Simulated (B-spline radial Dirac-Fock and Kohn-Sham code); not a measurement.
# Core-level shifts of thorium with charge state

The computed values come from a radial B-spline solver: relaxed Dirac-Fock hole states (ΔSCF) with Breit and QED corrections and a finite nucleus. Each ion is free and in its tabulated ground configuration. The model has no electron correlation.

Reference: Th⁵⁰⁺, [Kr] 4d4, with 1s 112230.9 eV, 3p1/2 7339.4 eV, 3p3/2 6531.7 eV, 3d3/2 5994.1 eV, 4p3/2 3094.7 eV, Kα1 (K-L3) 93349.2 eV, Kβ1 (K-M3) 105699.2 eV, Lα1 (L3-M5) 13051.8 eV. Shifts from it, in eV (a dash: the subshell is empty, belongs to an open shell averaged over j, or its hole state is left out as unreliable):

```
  ion      configuration      1s   3p1/2   3p3/2   3d3/2   4p3/2    Kα1     Kβ1     Lα1
Th⁵¹⁺           [Kr] 4d3  +102.8   +91.4   +89.6   +91.6   +69.2  +1.86  +13.19   +9.84
Th⁵²⁺           [Kr] 4d2  +206.7  +183.7  +180.0  +184.1  +139.0  +3.79  +26.75  +19.93
Th⁵³⁺           [Kr] 4d1       ?       ?       ?       ?       ?      ?       ?       ?
Th⁵⁴⁺  [Ar] 3d10 4s2 4p6  +418.3  +370.9  +363.4  +371.8  +280.3  +7.90  +54.97  +40.83
```

Task: Give the missing shifts for Th⁵³⁺.

Result: 1s +311.9, 3p1/2 +276.8, 3p3/2 +271.3, 3d3/2 +277.5, 4p3/2 +209.4, Kα1 +5.80, Kβ1 +40.67, Lα1 +30.26 (eV).

Over this range K (1s) moves by +418.3 eV and Kα1 by +7.9 eV: a line is a difference of two levels that shift in the same direction.
